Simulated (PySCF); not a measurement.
Match the calculated data to a structure.

All candidates are C6H9FO2.

* XPS: C1s 290.1, C1s 292.0, C1s 292.1, C1s 292.3, C1s 292.4, C1s 293.0, O1s 538.2, O1s 539.2, F1s 692.6 eV [ΔSCF SCAN, pcX-2 on the ionised atom, pcseg-1 elsewhere, spin-free X2C]
* 13C NMR: chemical shifts (computed TMS as zero) by class: 154.4 (1 C), 102.3 (1 C), 91.7 (1 C), 71.0 (1 C), 62.9 (1 C), 60.7 (1 C) ppm [GIAO PBE0/pcSseg-1]
* Triplet: lowest triplet excitation (Tamm–Dancoff): 4.34 eV [TDA wB97X-D/def2-SVPD]
* Rotational structure: rotational constants A, B, C: 2.641, 1.448, 1.071 GHz [PBE0-D3(BJ)/def2-SVP]
* Dipole: 1.23 D [wB97X-D/def2-SVPD]
* NMR, other nuclei: isotropic shieldings of nuclei other than C and H, by class: 206 (1 O), 298 (1 O), 413 (1 F) ppm [GIAO PBE0/pcSseg-1]
* Polarisability: 78.1 au [wB97X-D/def2-SVPD]

The electronic properties come from PySCF, for the isolated species, density fitting. Levels stand in brackets. Geometry: PBE0-D3(BJ)/def2-SVP, one conformer, isolated molecule. Each NMR value is the plain mean over a class of atoms that symmetry, rotation or inversion makes alike.

Question: Which candidate is it?
A. `C[C@@H]1OCCC(=O)[C@H]1F`
B. `CO[C@@H]1C=COC[C@H]1F`
C. `CO[C@H]1C[C@H](C(=O)F)C1`
D. `C=C(O[C@H](C)F)C(C)=O`
E. `CO[C@@H]1C=COC[C@@H]1F`

Answer: E. It is `CO[C@@H]1C=COC[C@@H]1F`. Numbering: `[CH3:1][O:2][C@@H:3]1[CH:4]=[CH:5][O:6][CH2:7][C@@H:8]1[F:9]`. Its formula, C6H9FO2, gives 2 degrees of unsaturation: 1 ring and 1 π bond in the structure found. 6 carbons fall into 6 classes; from least to most shielded: vinylic carbon bearing oxygen [C5] (154.4 ppm), alkene CH carbon [C4] (102.3 ppm), sp3 C–F carbon [C8] (91.7 ppm), ring sp3 carbon bound to oxygen [C3] (71.0 ppm), ring sp3 carbon bound to oxygen [C7] (62.9 ppm), methoxy carbon [C1] (60.7 ppm). The other shieldings belong to: 206 ppm, cyclic ether oxygen [O6]; 298 ppm, ether oxygen [O2]; 413 ppm, alkyl fluorine [F9]. The core levels belong to: C1s 290.1 eV, alkene CH carbon [C4]; C1s 292.0 eV, methoxy carbon [C1]; C1s 292.1 eV, vinylic carbon bearing oxygen [C5]; C1s 292.3 eV, sp3 carbon bound to oxygen [C3]; C1s 292.4 eV, sp3 carbon bound to oxygen [C7]; C1s 293.0 eV, sp3 C–F carbon [C8]; O1s 538.2 eV, ether oxygen [O2]; O1s 539.2 eV, cyclic ether oxygen [O6]; F1s 692.6 eV, alkyl fluorine [F9]. The hole state at 292.1 eV has ⟨S²⟩ = 0.83 against 0.75, so that value is less sure. The optimised geometry has point group C1 and is an asymmetric top.

The others, at the same levels:
- `C[C@@H]1OCCC(=O)[C@H]1F` fails: its computed 13C shifts are 205.1 (1 C), 96.3 (1 C), 79.9 (1 C), 68.7 (1 C), 44.7 (1 C), 20.0 (1 C) ppm, core binding energies are C1s 291.0, C1s 291.3, C1s 292.6, C1s 292.7, C1s 293.2, C1s 293.4, O1s 537.8, O1s 538.9, F1s 692.7 eV and lowest triplet excitation (Tamm–Dancoff) is 3.84 eV (against 4.34 eV).
- `CO[C@H]1C[C@H](C(=O)F)C1` fails: its computed lowest triplet excitation (Tamm–Dancoff) is 5.48 eV (against 4.34 eV), static isotropic polarisability is 76.1 au (against 78.1 au) and rotational constant A is 4.126 GHz (against 2.641 GHz).
- `CO[C@@H]1C=COC[C@H]1F` fails: its computed 13C shifts are 151.3 (1 C), 105.7 (1 C), 91.6 (1 C), 78.5 (1 C), 65.7 (1 C), 59.8 (1 C) ppm, smallest rotational constant is 0.964 GHz (against 1.071 GHz) and dipole moment is 0.63 D (against 1.23 D).
- `C=C(O[C@H](C)F)C(C)=O` fails: its computed 13C shifts are 196.4 (1 C), 161.6 (1 C), 107.3 (1 C), 102.1 (1 C), 28.3 (1 C), 22.4 (1 C) ppm, lowest triplet excitation (Tamm–Dancoff) is 3.40 eV (against 4.34 eV) and static isotropic polarisability is 81.2 au (against 78.1 au).

Each candidate is one conformer, not necessarily the lowest. Dipoles, sizes and rotational constants follow the conformer. The torsions of the flexible species, by atom-mapped SMILES:
- `[CH3:1][O:2][C@H:3]1[CH2:4][C@H:5]([C:6](=[O:7])[F:8])[CH2:9]1`: C1–O2–C3–C4 -179°, C4–C5–C6–O7 -104°
- `[CH2:1]=[C:2]([O:3][C@H:4]([CH3:5])[F:6])[C:7]([CH3:8])=[O:9]`: C1–C2–O3–C4 -15°, C2–O3–C4–C5 -169°, C1–C2–C7–C8 -179°

The conformers of `CO[C@@H]1C=COC[C@@H]1F`, `C[C@@H]1OCCC(=O)[C@H]1F` and `CO[C@@H]1C=COC[C@H]1F` aren't listed.

Run times: 14 timed runs behind this (inputs of 18 atoms) took 52 s to 15 min of wall time each (median 4.9 min), on one thread of various Arm Neoverse and Intel Xeon processors. For example: PBE0/pcSseg-1 NMR shielding (4 runs), 52 s to 2 min each; PBE0-D3(BJ)/def2-SVP geometry optimisation (3 runs), 2.5 to 7.1 min each; TDDFT wB97X-D/def2-SVPD (5 runs), 2.8 to 15 min each. This isn't a like-for-like benchmark. The hosts were shared with other jobs, which can slow a run.
